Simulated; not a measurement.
Reaction (substitution at a C–Si bond): `C=C(Cl)[SiH2][AlH2]` + HBr → `C=C(Cl)Br` + `[AlH2][SiH3]`

Gas-phase electronic energies from the program, PBE0-D4/def2-TZVP geometries. CCSD(T)/CBS adds triple-zeta CCSD(T) − MP2 to the extrapolated MP2 energy (def2 sets, frozen cores). This one scheme is used for every species. For Br outer-core shells are correlated without core-valence functions, which leaves a few kJ/mol of doubt a bond. Scalar relativity is left out up to krypton. Each species was taken in one conformer, which may not be the lowest. Close contacts that the SMILES don't draw, and that count in the energies: Al···Cl 2.59 Å in `C=C(Cl)[SiH2][AlH2]`.

```tsv
species	CCSD(T)/CBS(def2) energy (Eh)
`C=C(Cl)[SiH2][AlH2]`	-1070.54489
HBr	-2573.91920
`C=C(Cl)Br`	-3110.37015
`[AlH2][SiH3]`	-534.06280
```

Question: Work out ΔE.

Answer: ΔE = (-3110.37015) + (-534.06280) − (-1070.54489) − (-2573.91920) = 0.03114 Eh = +81.8 kJ/mol.

Largest T1 diagnostic among the species: 0.012.

In def2-TZVPP, CCSD(T) changes the Hartree–Fock value by +11.4 kJ/mol (the triples alone add +2.4 kJ/mol) and MP2 changes it by +10.6 kJ/mol. The D4 term adds +9.2 kJ/mol with B3LYP and +5.3 kJ/mol with PBE0; it sums over pairs of atoms, weighted by their polarisabilities, and B3LYP, whose exchange is more repulsive, gets the larger term.

B3LYP here is the variant with VWN-RPA as its local correlation; programs differ in this.

Wall-clock times of runs on species here (2 to 11 atoms): PBE0-D4/def2-TZVPP single point (4 runs), 0.5 to 3.4 s each on 2 to 4 threads; PBE0-D4/def2-TZVP vibrational analysis (3 runs), 3.5 to 54 s each on 2 threads. They ran on AMD EPYC 7R13 or Arm Neoverse V2 (where recorded). Some hosts were shared, so the times are rough. The program was a development build.
